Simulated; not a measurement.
Results at the PBE0-D4/def2-TZVP geometry: HOMO energy (PBE0/def2-TZVPP) -8.75 eV; HOMO–LUMO gap (ωB97M-V/def2-TZVPP) 12.98 eV; size of the dipole moment (B3LYP/def2-TZVPP) 0.97 D.

Each molecule was computed in one conformer, which needn't be the lowest.

(1) Which molecule gave them?
A. `OC(O)(O)O[SiH3]`
B. `CO[Si](O)(O)O`
C. `C=C(F)B(O)F`
D. `[CH3][AlH][S]CF`

## Answers

(1) A. The others give `[CH3][AlH][S]CF`: -7.63, 10.38, 1.75; `C=C(F)B(O)F`: -7.92, 11.22, 1.54; `CO[Si](O)(O)O`: -8.29, 12.59, 0.24.

B3LYP here is the variant with VWN-RPA as its local correlation; programs differ in this.

Wall-clock time of a run on species here: PBE0-D4/def2-TZVP vibrational analysis, 3.2 min. It ran on 4 threads of Arm Neoverse V2. Shared host; development build.
